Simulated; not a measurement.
Reaction (substitution at a C–Si bond): `NC[SiH](Cl)Cl` + `NCN` → `NCNCN` + `Cl[SiH2]Cl`

Computed with an electronic-structure code on PBE0-D4/def2-TZVP structures; ΔE is electronic, products minus reactants. CCSD(T)/CBS is the MP2 limit (def2-TZVPP, def2-QZVPP) plus CCSD(T) − MP2 in def2-TZVPP, frozen cores. Functionals use def2-TZVPP. One conformer a species, not always the lowest.

| level | ΔE (kcal/mol) |
| --- | --- |
| PBE | 11.5 |
| HF/def2-QZVPP | 7.5 |

(1) What does CCSD(T)/CBS give? (Estimate.)

Largest T1 diagnostic among the species: 0.009.

## Answers

(1) The program gave: +11.2 kcal/mol. The listed levels differ from it by 0.3, -3.7 kcal/mol.

The D4 term adds +1.5 kcal/mol with B3LYP and +0.8 kcal/mol with PBE0; it sums over pairs of atoms, weighted by their polarisabilities, and B3LYP, whose exchange is more repulsive, gets the larger term. In def2-TZVPP, CCSD(T) changes the Hartree–Fock value by +2.7 kcal/mol (the triples alone add +0.3 kcal/mol) and MP2 changes it by +3.5 kcal/mol.

B3LYP here is the variant with VWN-RPA as its local correlation; programs differ in this.

CCSD(T)/CBS has its own doubt, a few kJ/mol and more with outer-core shells, so smaller differences from it don't rank the levels.

Wall times of runs on species here (5 to 14 atoms): PBE0-D4/def2-TZVPP single point (4 runs), 1.9 to 4.1 s each; CCSD(T)/def2-TZVPP single point (4 runs), 7 s to 4.9 min each. They ran on 2 to 4 threads of Arm Neoverse V1 (where recorded). Some hosts were shared, so the times are rough. The program was a development build.
